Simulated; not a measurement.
Reactions of C₂H₆O₂Si, SMILES `C=C[SiH](O)O`.

Program: an electronic-structure code. Geometries: PBE0-D4/def2-TZVP. ΔE: electronic, gas phase. CCSD(T)/CBS adds triple-zeta CCSD(T) − MP2 to the extrapolated MP2 energy (def2 sets, frozen cores). This one scheme is used for every species. DFT in def2-TZVPP. For Ge outer-core shells are correlated without core-valence functions, which leaves a few kJ/mol of doubt a bond. Scalar relativity is left out up to krypton. Each species was taken in one conformer, which may not be the lowest.

```tsv
reaction	HF/CBS(def2) (kJ/mol)	PBE0-D4 (kJ/mol)	MP2/CBS(def2) (kJ/mol)	CCSD(T)/CBS(def2) (kJ/mol)
`C=C[SiH](O)O` + `BNC` → `BN(C)C=C` + `O[SiH2]O`	40	34	34	37
`C=C[SiH](O)O` + `O[SiH](O)S` → `O[SiH](O)S[SiH](O)O` + ethylene	-63	-80	-81	-76
`C=C[SiH](O)O` + `CN[SiH3]` → `CN([SiH3])[SiH](O)O` + ethylene	-67	-65	-72	-71
`C=C[SiH](O)O` + `CC1CO1` → `C=CC1(C)CO1` + `O[SiH2]O`	33	31	26	28
`C=C[SiH](O)O` + `O[SiH2][SiH2][GeH3]` → `C=C[SiH](O)[SiH2]O` + `O[SiH2][GeH3]`	55	57	57	57
`C=C[SiH](O)O` + `[NH2][GeH3]` → `O[SiH](O)[NH][GeH3]` + ethylene	-85	-71	-78	-77
`C=C[SiH](O)O` + `S[SiH2]Cl` → `O[SiH](O)S[SiH2]Cl` + ethylene	-60	-69	-71	-67
`C=C[SiH](O)O` + `[OH][GeH2][OH]` → `[OH][GeH2][O][SiH](O)O` + ethylene	-154	-131	-138	-139
```

Largest T1 diagnostic: 0.013, for `BN(C)C=C`.

Wall times of runs on species here: PBE0-D4/def2-TZVP vibrational analysis (13 runs), 12 s to 3.3 min each. They ran on 2 to 4 threads of various AMD EPYC, Arm Neoverse and Intel Xeon processors (where recorded), plus one NVIDIA H100 GPU for one of the runs. Some shared hosts and GPUs; development build.
